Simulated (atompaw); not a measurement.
Plane-wave convergence, PAW (atompaw) potential for actinium

* Element: actinium (Ac)
* Generator: atompaw 4.2.0.5
* Type: PAW
* Functional: PBEsol
* Relativity: scalar-relativistic
* Frozen core: [Xe] 4f14 5d10
* Valence charge: 11
* Reference configuration: 6s2 6p6 6d1 7s2 7p0
* Partial waves: 6s (bound): rc 2.60 bohr; 7s (bound): rc 3.00 bohr; 6p (bound): rc 3.00 bohr; 7p (bound, empty): rc 3.00 bohr; 6d (bound): rc 3.00 bohr; 6d channel at 0.8 Ry: rc 3.00 bohr; 5f channel at 0.2 Ry: rc 3.00 bohr; 5f channel at 2.3 Ry: rc 3.00 bohr
* Local potential: bessel scheme, radius 2.10 bohr
* Core correction: smooth core density matched at 2.65 bohr
* Augmentation charge: sinc compensation charge, radius 2.85 bohr; PAW radius 3.00 bohr; waves and projectors: custom rrkj gramschmidtortho

The pseudo-atom Hamiltonian at the reference potential is diagonalised in spherical Bessel functions j_l(qr) that vanish at 20 bohr, with q² up to the cutoff. All-electron valence levels (Ry): 6s -2.9876, 7s -0.2921, 6p -1.4802, 7p -0.0856, 6d -0.1668.

Task: How do the lowest levels (Ry) of each channel move with the cutoff, and are there ghosts?

Result:

| cutoff (Ry) | s #1 | s #2 | s #3 | p #1 | p #2 | p #3 | d #1 | f #1 | Σ f·Δε (mRy) |
| --- | --- | --- | --- | --- | --- | --- | --- | --- | --- |
| 8 | -2.9867 | -0.2862 | 0.0027 | -1.4788 | -0.0778 | 0.0528 | -0.1643 | 0.0911 | 24.6 |
| 10 | -2.9872 | -0.2909 | 0.0020 | -1.4800 | -0.0814 | 0.0514 | -0.1665 | 0.0891 | 5.0 |
| 12 | -2.9873 | -0.2918 | 0.0019 | -1.4800 | -0.0843 | 0.0503 | -0.1668 | 0.0452 | 2.4 |
| 15 | -2.9874 | -0.2919 | 0.0019 | -1.4802 | -0.0854 | 0.0498 | -0.1668 | 0.0191 | 1.0 |
| 18 | -2.9875 | -0.2920 | 0.0018 | -1.4802 | -0.0854 | 0.0498 | -0.1668 | 0.0184 | 0.3 |
| 21 | -2.9875 | -0.2920 | 0.0018 | -1.4802 | -0.0855 | 0.0498 | -0.1668 | 0.0179 | 0.2 |
| 400 | -2.9876 | -0.2921 | 0.0018 | -1.4802 | -0.0855 | 0.0498 | -0.1669 | 0.0161 | 0.0 |

Result: no extra level below or beside the all-electron valence levels (s, p, d, f tested); 10 mRy is reached at 10 Ry and 1 mRy at 15 Ry.

The atompaw run behind this needed 34 s on one thread (processor not recorded).
